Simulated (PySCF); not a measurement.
An unknown gives this computed stick spectrum. Method used: TDDFT PBE0/def2-SVPD, vertical, gas phase, core orbitals frozen in the response (PySCF). Geometries: GFN2-xTB, one conformer each.

| state | E (eV) | f |
| --- | --- | --- |
| S1 | 6.83 | 0.0083 |
| S2 | 7.19 | 0.035 |
| S3 | 7.42 | 0.020 |
| S4 | 7.51 | 0.0041 |
| S5 | 7.69 | 0.019 |
| S6 | 7.78 | 0.012 |

Orbital energies (eV): HOMO-3 -9.20, HOMO-2 -8.63, HOMO-1 -8.46, HOMO -7.47, LUMO 0.52, LUMO+1 0.80, LUMO+2 1.03.

Question: Which candidate is it?
A. `[C@H]1(CCl)CC[C@H](O1)C`
B. `C#CCC(=O)C(C)C`
C. `CC(=O)/C(C)=C/Cl`
D. `C=CCC(=C)C(C)=O`

Answer: A. Its S1, at 6.83 eV, is the highest among the candidates; the nearest of the others has S1 at 4.37 eV. S1 is HOMO→LUMO (91%). Löwdin shares by element: HOMO oxygen 51%, carbon 24% or more (atoms not listed hold the other 25%); LUMO carbon 27% or more, chlorine 17% (atoms not listed hold the other 56%). At the same level the other candidates give, for their lowest levels:
- `C=CCC(=C)C(C)=O`: 3.66 eV (f 0.000); 5.18 eV (f 0.036); 5.63 eV (f 0.161); 6.34 eV (f 0.010); 6.80 eV (f 0.034); T1 3.17 eV; HOMO -7.29, LUMO -1.71 eV
- `C#CCC(=O)C(C)C`: 4.37 eV (f 0.002); 6.05 eV (f 0.001); 6.44 eV (f 0.029); 6.57 eV (f 0.002); 6.78 eV (f 0.004); T1 3.78 eV; HOMO -7.26, LUMO -0.77 eV
- `CC(=O)/C(C)=C/Cl`: 3.81 eV (f 0.000); 5.34 eV (f 0.318); 6.06 eV (f 0.000); 6.86 eV (f 0.003); 7.07 eV (f 0.006); T1 3.29 eV; HOMO -7.67, LUMO -1.91 eV
Triplets come from the Tamm–Dancoff approximation.

Timing: 4 timed runs behind this (TDDFT PBE0/def2-SVPD; inputs of 14 to 19 atoms) took 29 s to 2.6 min of wall time each, on one thread of Intel Xeon Platinum 8488C (where recorded). Some hosts were shared with other jobs, which can slow a run.
